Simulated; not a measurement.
The fermium ion Fm52+, 48 electrons, occupied as [Kr] 4d10 4f2 (the NIST ground configuration).

Calculated with a radial shooting solver on a logarithmic mesh with Libxc functionals: scalar-relativistic Kohn-Sham, BLYP, spin-polarised, spherical densities, finite nucleus; open shells are filled with parallel spins first (spin-orbit coupling, left out, can overturn this in heavy ions); Fermi nuclear charge, rms radius 5.89 fm (estimated from 0.836 A^(1/3) + 0.57 fm).

Energy parts (eV):
part                       energy
total                  -893096.84
kinetic                1101917.26
electron-nucleus      -2173443.94
Hartree                 190528.46
exchange-correlation    -12098.62

Orbitals (lengths in bohr, moments of r in powers of bohr; <r^-3> diverges for s and p1/2):
orbital,occ.,eigenvalue (eV),<r^-3>
1s down,1,-145129.6,-
1s up,1,-145129.6,-
2s up,1,-30106.08,-
2s down,1,-30105.93,-
2p up,3,-24704.07,68350
2p down,3,-24703.92,68350
3s up,1,-9656.483,-
3s down,1,-9652.404,-
3p up,3,-8177.152,17430
3p down,3,-8172.676,17440
3d up,5,-7070.602,1779
3d down,5,-7067.114,1781
4s up,1,-4195.458,-
4s down,1,-4189.784,-
4p up,3,-3674.964,5593
4p down,3,-3669.860,5581
4d up,5,-3239.844,558.7
4d down,5,-3234.709,557.3
4f up,2,-2852.533,138.9
4f down,0,-2846.184,138.8

The highest occupied level is 4f up at -2852.5 eV. The spin density at the nucleus is -73.0 e/bohr^3 (1s 0.2, 2s -19.0, 3s -179.4, 4s 125.1). For comparison, the ionisation energy in NIST's Atomic Spectra Database is 2850 eV (theoretical). In exact Kohn-Sham theory the highest level is minus the ionisation energy, but local and semilocal functionals leave it too shallow, through self-interaction and a potential that decays too fast; potentials with the right tail come closer. The density falls to 0.001 e/bohr^3 at r = 0.83 bohr. The electron density at the nucleus is 1.367e+07 e/bohr^3 (large components only). Summed over all electrons, <r^2> = 2.162 bohr^2, which gives a Langevin (diamagnetic) susceptibility term of -1.71 x 10^-6 cm^3/mol. Spin moment in Bohr magnetons: 2.

The run behind this took 0.29 s on one thread (processor not recorded).
